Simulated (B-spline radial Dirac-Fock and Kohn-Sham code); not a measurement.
Db²⁺: non-radiative channels of the 3p1/2 vacancy

System: Db²⁺ in the configuration [Rn] 5f14 6d2 7s1 (predicted ground configuration).

The run's input, task.json:

```json
{"items": [{
  "Z": 105,
  "q": 2,
  "cfg": [[1, 0, 2], [2, 0, 2], [2, 1, 6], [3, 0, 2], [3, 1, 6], [3, 2, 10], [4, 0, 2], [4, 1, 6], [4, 2, 10], [4, 3, 14], [5, 0, 2], [5, 1, 6], [5, 2, 10], [5, 3, 14], [6, 0, 2], [6, 1, 6], [6, 2, 2], [7, 0, 1]],
  "A": 268,
  "rrms": 5.9599,
  "do": ["binding", "quiet", "decay"],
  "holes": ["K", "L1", "L2", "L3", "M1", "M2", "M3", "M4", "M5", "N1", "N2", "N3", "N4", "N5", "N6", "N7"]
}]}
```

Command: `python xray_run.py task.json out`

Model: one-electron (LDA, Dirac) transition rates at Dirac-Fock energies. Program: an atomic code on a B-spline grid. Kinetic energies are configuration averages from the vacuum level; the two-hole energies are estimated from single-hole states.

```
transition  kinetic energy (eV)  width (meV)  share (%)
   M2-M4N1                66.33          821        4.8
   M2-M4N2                287.0          873        5.1
   M2-M3N4                425.0          220        1.3
   M2-M3N5                513.5          338        2.0
   M2-M5N2                613.4          981        5.8
   M2-M4N3                795.8          345        2.0
   M2-M3N6                962.9          444        2.6
   M2-M3N7                988.9          328        1.9
   M2-M4N4               1138.9          275        1.6
   M2-M4N5               1224.8          628        3.7
   M2-M4N6               1678.4         2620       15.4
   M2-M4N7               1700.7         4180       24.6
   M2-M4O1               1878.4          222        1.3
   M2-M4O6               2437.8          287        1.7
   M2-M4O7               2441.0          473        2.8
   M2-N2N5               4580.1          264        1.5
```

Coster-Kronig rates are the weakest part of this model and often come out 1.5 to 2.5 times too large. The listed channels hold 78 % of the non-radiative rate. Summed by principal shells, of 17.0 eV in all: MMN 74.7 %, MMO 12.2 %, MNN 8.5 %, MNO 3.0 %, MMP 0.9 %, MNP 0.3 %.

Values without a named source are computed, but for edge energies of neutral atoms, which are taken from tables.
